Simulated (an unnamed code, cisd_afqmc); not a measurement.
Species: H₃O₂, charge 0, doublet.
wB97X-D3(BJ)/def2-SVP geometry:
```xyz
5

H      1.6537     1.2070    -0.6833
H     -0.1084     1.2448     0.0397
O      0.4419     0.4604    -0.1133
O     -0.6211    -0.6184     0.1060
H     -0.1114    -1.1871     0.7029
```
Charge 0, spin multiplicity 2.

Total energies in cc-pVDZ, 15 correlated electrons, 2 frozen orbitals. Radicals and triplets start from unrestricted determinants; spin-orbit coupling is neglected. Correlated methods leave the cores frozen. No relativity. AFQMC/CISD: phaseless, guided by CISD from CCSD amplitudes; bars are statistical, one sigma. Outlying blocks are dropped, and bars are widened where a walk drifts. Over all cases where full CI ran beside it in this data, AFQMC minus full CI had a median of +0.1 mEh and passed +0.4 mEh in a tenth of the cases. The UHF reference of H3O2 (saddle point or complex, doublet) is spin-contaminated (<S^2> up to 0.22 over the pure value in the sets run).

```csv
method,program,energy (Eh),minus AFQMC/CISD (mEh)
HF,unnamed code,-151.26274,418.2 ± 0.2
MP2,unnamed code,-151.63548,45.5 ± 0.2
CCSD,unnamed code,-151.66875,12.2 ± 0.2
CCSD(T),unnamed code,-151.67925,1.7 ± 0.2
AFQMC/CISD,cisd_afqmc,-151.6809 ± 0.0002,0.0
```

The unnamed code is a quantum-chemistry and plane-wave program.
